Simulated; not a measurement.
Species: Br+. Configuration: [Ar] 3d9.5 4s2 4p4.5 (fractional occupations, a model configuration).

Method: Dirac Kohn-Sham, BLYP, spin-unpolarised, spherical densities, finite nucleus; open shells fill j = l - 1/2 first; Fermi nuclear charge, rms radius 4.1629 fm; computed with a radial shooting solver on a logarithmic mesh with Libxc functionals.

Energy parts (hartree):
total: -2605.41171
kinetic: 2671.91416
electron-nucleus: -6272.26409
Hartree: 1086.91753
exchange-correlation: -91.97931

Orbitals (lengths in bohr, moments of r in powers of bohr; r(max) is where P^2 peaks):
| orbital | occ. | eigenvalue (hartree) | <r^2> | <r^4> | <1/r> | r(max) |
|---|---|---|---|---|---|---|
| 1s1/2 | 2 | -490.0618 | 0.002461 | 0.00001560 | 35.66 | 0.02791 |
| 2s1/2 | 2 | -64.39251 | 0.04230 | 0.003099 | 7.955 | 0.1593 |
| 2p1/2 | 2 | -58.06696 | 0.03251 | 0.002132 | 7.923 | 0.1252 |
| 2p3/2 | 4 | -56.32024 | 0.03395 | 0.002306 | 7.663 | 0.1284 |
| 3s1/2 | 2 | -9.38225 | 0.3470 | 0.1910 | 2.617 | 0.4832 |
| 3p1/2 | 2 | -7.18251 | 0.3594 | 0.2183 | 2.502 | 0.4740 |
| 3p3/2 | 4 | -6.92791 | 0.3728 | 0.2347 | 2.440 | 0.4826 |
| 3d3/2 | 4 | -3.11243 | 0.4136 | 0.3665 | 2.188 | 0.4262 |
| 3d5/2 | 5.5 | -3.07143 | 0.4191 | 0.3762 | 2.172 | 0.4289 |
| 4s1/2 | 2 | -1.16066 | 2.921 | 13.51 | 0.8354 | 1.379 |
| 4p1/2 | 2 | -0.68386 | 4.141 | 29.08 | 0.7005 | 1.562 |
| 4p3/2 | 2.5 | -0.66110 | 4.307 | 31.46 | 0.6851 | 1.592 |

The highest occupied level is 4p3/2 at -17.990 eV. The density falls to 0.001 e/bohr^3 at r = 3.81 bohr. Summed over all electrons, <r^2> = 32.04 bohr^2, which gives a Langevin (diamagnetic) susceptibility term of -25.4 x 10^-6 cm^3/mol. The electron density at the nucleus is 4.44e+04 e/bohr^3.

Run time: the run behind this needed 0.13 s of wall time on one thread (processor not recorded).
